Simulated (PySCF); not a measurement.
## Ionisation energy of Np⁵³⁺ by level of theory

Np⁵³⁺ [Kr] 4d4 (5D) → Np⁵⁴⁺ [Kr] 4d3 (4F), as a difference of total energies. All numbers are calculated (PySCF 2.14, scalar relativity by spin-free X2C-1e, in an uncontracted even-tempered set (18 s from 7.4 bohr⁻², ratio 2.5; 14 p from 9.7 bohr⁻², ratio 2.5; 8 d from 9.7 bohr⁻², ratio 2.5; 4 f from 41 bohr⁻², ratio 2.7; 3 g from 62 bohr⁻², ratio 2.7)). Correlated levels: outer shells: [Ar] 3d10 frozen; virtual orbitals above 40 to 60 times the deepest correlated orbital energy dropped. The calculations carry no spin-orbit coupling.

```csv
method,ionisation energy (eV)
UHF,3150.8
LDA,3152.0
PBE,3151.8
PBE0,3152.0
r2SCAN,3151.8
MP2 (outer shells),3150.9
SCS-MP2 (outer shells),3150.6
```

Spin-orbit coupling is strong in these open shells (close to jj coupling). The scalar numbers leave it out and a first-order estimate fails, so it can dominate the gap to the real levels.

Breit and QED terms and the two-electron picture change are absent.

For comparison: 3181 ± 5 eV (theoretical estimate listed by NIST; NIST Atomic Spectra Database, ionization energies).
